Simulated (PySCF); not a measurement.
Isomers C₇H₉N:

A. `InChI=1S/C7H9N/c1-6-4-3-5-7(2)8-6/h3-5H,1-2H3`
B. N-methylaniline (CNc1ccccc1)
C. SMILES C=NCC1=CCC=C1

Spectrum 1. $^{1}$H NMR (400 MHz, computed): δ 7.74 (d, 1H), 7.25 (d, 1H), 7.19 (d, 1H), 6.70 (m, 1H), 6.32 (t, 1H), 4.65 (s, 2H), 3.05 (m, 2H). $^{13}$C{$^{1}$H} NMR (computed): δ 154.2 (CH2), 154.2 (C), 142.7 (CH), 141.9 (CH), 134.7 (CH), 68.2 (CH2), 45.0 (CH2).

Spectrum 2. $^{1}$H NMR (400 MHz, computed): δ 7.45 (dd, J = 9.2, 8.4 Hz, 2H), 6.89 (t, J = 8.4 Hz, 1H), 6.64 (d, J = 9.2 Hz, 2H), 3.10 (br s, 1H), 2.94 (s, 3H). $^{13}$C{$^{1}$H} NMR (computed): δ 153.7 (C), 135.0 (CH), 121.5 (CH), 115.1 (CH), 31.9 (CH3).

Spectrum 3. $^{1}$H NMR (400 MHz, computed): δ 7.79 (t, 1H), 7.16 (d, 2H), 2.71 (s, 6H). $^{13}$C{$^{1}$H} NMR (computed): δ 163.2 (C), 141.8 (CH), 124.3 (CH), 27.6 (CH3).

Theory: PBE0/pcSseg-1 with gauge-including orbitals, coordinates at the GFN2-xTB level, B3LYP/pcJ-1 coupling constants (spin–dipole term left out of most H,H and C,H couplings), in PySCF 2.14.0 with density-fitted response routines (single conformer, relativity neglected, fast rotation and ring inversion assumed for equivalent nuclei, no solvent model).

Referencing at the same level of theory: $^{1}$H and $^{13}$C vs TMS. Multiplet labels drop J under 1 Hz and among equivalent protons, and merge close values. Unscaled 3J(H,H) run several per cent high. Where no couplings were computed, multiplicities follow the n + 1 count of equivalent neighbours, and m marks all less simple cases (inequivalent or close neighbours, rings, F or P nearby). Shifts are as computed. Against solution values, carbons near 30 ppm lie about +3 ppm off and those near 130 ppm about +5 ppm. Of 1211 compounds with measured shifts, 218 miss one by over three times the rms of a fit or turn the order of signals round; such compounds aren't used in these exercises. OH and NH positions are gas-phase values without hydrogen bonding to other molecules.

Question: Match each spectrum to its structure.

Answer: 1–C, 2–B, 3–A.

- Spectrum 1 (C): 7 $^{13}$C signals; δC 154.2 is a fully substituted alkene carbon; δC 142.7 is an alkene CH.
- Spectrum 2 (B): 5 $^{13}$C signals; δC 153.7 is an aromatic carbon bearing nitrogen; δC 135.0 is an aromatic CH.
- Spectrum 3 (A): 4 $^{13}$C signals; δC 27.6 is a methyl carbon on an aromatic ring; δH 7.79 is the hydrogen on an aromatic CH.

Wall times with 17 atoms in the input: PBE0/pcSseg-1 NMR shielding (3 runs), 25 to 45 s each; B3LYP/pcJ-1 indirect spin-spin coupling, 1.9 min. They ran on one thread (processor not recorded). This isn't a like-for-like benchmark.
